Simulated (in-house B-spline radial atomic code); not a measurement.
**Ionising Pa⁺ with different functionals**

Computed with an all-electron radial atomic-structure program (B-spline basis): scalar-relativistic (spin-free X2C) Hamiltonian, Fermi nucleus of rms radius 5.69952 fm, spin-polarised at highest spin, spherical fractional occupations for the functionals, and exact exchange of hybrids averaged over the configuration. The ionisation energy is the difference of two self-consistent energies, [Rn] 5f2 7s2 → [Rn] 5f2 6d1, without Breit or QED terms; ε is the level of the shell that loses the electron (its least bound occupied spin orbital). The two configurations differ by more than the removed electron. There is no spin-orbit coupling in this Hamiltonian.

| method | rung | ΔSCF (eV) | -ε(7s) (eV) |
| --- | --- | --- | --- |
| PBE0 | global hybrid | ? | ? |
| B3LYP | global hybrid | 12.67 | 10.10 |
| TPSSh | global hybrid | ? | ? |
| BHandHLYP | global hybrid | 12.23 | 10.62 |
| r2SCAN0 | global hybrid | 12.01 | 10.16 |
| B97-1 | global hybrid | 12.50 | 10.01 |
| HSE06 | range-separated hybrid | 12.32 | 9.85 |
| wB97X | range-separated hybrid | 12.52 | 11.98 |
| CAM-B3LYP | range-separated hybrid | 12.51 | 11.13 |
| LC-wPBE | range-separated hybrid | 11.84 | 11.94 |

Task: What does TPSSh give?

Result: ΔSCF 12.09 eV, and -ε(7s) = 9.73 eV.

Task: What does PBE0 give?

Result: ΔSCF 12.25 eV, and -ε(7s) = 10.15 eV.

Task: Among the functionals, which spreads more, the ΔSCF values or the orbital energies?

Result: The orbital energies: ΔSCF values span about 0.83 eV and the orbital energies 2.25 eV.

Task: How do they compare with the NIST value?

Result: NIST lists 11.9 eV ± 0.4 (semi-empirical, ground level to ground level). Errors run from -0.06 to +0.77 eV; all lie within about twice that uncertainty, so the table can't rank the methods.

Time and hardware: 10 timed runs behind this took 1.4 to 13 s of wall time each (median 1.9 s), on one thread (processor not recorded).
